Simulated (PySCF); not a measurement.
Species: RuCp(CO)2(CF3), C8H5F3O2Ru (singlet state).
Bonds: Ru1–C2, Ru1–C3, Ru1–C4, Ru1–C5, Ru1–C6, Ru1–C12, Ru1–C14, Ru1–C16, C2–C3, C2–C6, C3–C4, C4–C5, C5–C6, C12–O13, C14–O15, C16–F17, C16–F18, C16–F19. Hydrogens: H7 on C2; H8 on C3; H9 on C4; H10 on C5; H11 on C6.

Definitions: NICS(0) = −σiso at the ring centroid; NICS(1) = −σiso and NICS(1)zz = −σzz at ±1 Å along the ring normal z. Level: GIAO B3LYP/pcSseg-1 (def2-TZVP on Ru) (PySCF, non-relativistic apart from core potentials, gas phase) on the PBE0-D3(BJ)/def2-SVP geometry, one conformer. Atoms past krypton carry core potentials. Spin–orbit coupling is left out although an atom past zinc is present.

Ring bond lengths (Å): C2–C3 1.421, C3–C4 1.438, C4–C5 1.413, C5–C6 1.438, C6–C2 1.421.

Question: What do the NICS probes read (ppm)?

Answer: 
```csv
ring,type,NICS(0),"NICS(1), two faces","NICS(1)zz, two faces",rms pucker (Å),"centre to ring atoms, mean (Å)"
C2–C3–C4–C5–C6,5-membered carbocycle,-24.0,-50.9 / -11.7,-20.9 / -29.1,0.01,1.21
```

Question: What do they say, and how far can they be read as aromaticity?

Answer: 
- C2–C3–C4–C5–C6: mean NICS(1)zz -25.0 ppm, shielded. C2, C3, C4, C5, C6 have four or more neighbours, and the NICS criterion for π rings isn't applied. Ru1, outside the ring, lies only 0.91 Å from a NICS(1) probe, which then mostly feels that atom. The two faces differ by 8.2 ppm, so no symmetry operation interchanges them. NICS(0) lies 7 ppm above the mean NICS(1).

Question: What field does 9.4 T along the ring normal induce along that normal at the first NICS(1) probe listed for ring C2–C3–C4–C5–C6, 1 Å off the ring?

Answer: NICSzz × B0 = -20.9 ppm × 9.4 T = -196 μT, against the applied field.

Question: How do the values depend on the level or the medium?

Answer: 
```
                                level  NICS(0), C2–C3–C4–C5–C6  mean NICS(1)zz, C2–C3–C4–C5–C6
B3LYP/pcSseg-1 (def2-TZVP on Ru), gas                    -24.0                           -25.0
 PBE0/pcSseg-1 (def2-TZVP on Ru), gas                    -24.5                           -26.7
```

The geometry is the same throughout.

Wall-clock times with 19 atoms in the input: B3LYP/pcSseg-1 Ru:def2-TZVP NMR shielding, 30 s; PBE0/pcSseg-1 Ru:def2-TZVP NMR shielding, 38 s. They ran on 2 threads of AMD EPYC 9R45. This isn't a like-for-like benchmark. The hosts were shared with other jobs.
